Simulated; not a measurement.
Tm(CH2SiH3)3 (C₃H₁₅Si₃Tm). Total charge 0; triplet. Geometry PBE-D4/def2-SVP, basis def2-TZVP.

```xyz
22

Tm    0.1014    0.0723    0.0981
C    -1.3179   -1.6134    0.9784
Si   -2.7734   -0.8896    0.1079
H    -1.0806   -2.6480    0.6528
H    -1.3960   -1.5687    2.0854
H    -2.1691    0.3638   -0.6222
H    -3.3593   -1.6709   -1.0365
H    -3.8693   -0.2629    0.9272
C     1.2923   -0.7594   -1.7974
Si    2.7487   -1.8149   -1.3088
H     0.5617   -1.3460   -2.4005
H     1.6073    0.1278   -2.3951
H     3.6705   -1.0373   -0.3910
H     2.2792   -3.0180   -0.5222
H     3.6164   -2.3402   -2.4333
C     0.5223    1.7705    1.7702
Si   -0.3152    3.0573    0.7448
H     0.0786    1.6060    2.7728
H     1.6220    1.9130    1.8619
H    -0.5419    2.3523   -0.6292
H    -1.7136    3.4025    1.1811
H     0.4358    4.3040    0.3555
```

```
run  HOMO (eV)  LUMO (eV)
  A      -5.50      -4.57
  B      -5.99      -3.26
  C      -6.38      -2.85
  D      -5.67      -4.28
  E      -5.22      -4.69
```

In the def2 sets Tm takes a core potential; there is no spin–orbit coupling. HSE06 is defined as in plane-wave codes, on full-range PBE exchange. With an open 4f shell the SCF may have ended on a state above the lowest.

HOMO and LUMO are taken over both spins.

**Question.** The runs used B97M-V, HSE06, PBE, PBE0, r2SCAN. Estimate which is which.

**Answer.** A r2SCAN (0 % exact exchange); B HSE06 (range-separated); C PBE0 (25 % exact exchange); D B97M-V (0 % exact exchange); E PBE (0 % exact exchange). Exact exchange lowers occupied and raises empty levels; among semilocal functionals meta-GGAs tend to open the gap a little, and such runs are hard to tell apart. The gap grows from 0.52 eV (PBE) to 3.53 eV (PBE0).

Cost: 5 timed runs behind this (inputs of 22 atoms) took 76 s to 9 min of wall time each (median 8 min), on 4 threads of Arm Neoverse V2. For example: PBE-D4/def2-TZVP single point, 76 s; B97M-V/def2-TZVP single point, 8 min. Launch command: `dft run in.yaml --threads 4 --pin off --events-out ev --progress --plain --max-ram 6963MiB`. Each time covers all that its run computed. The hosts were shared with other jobs. The program was a development build.
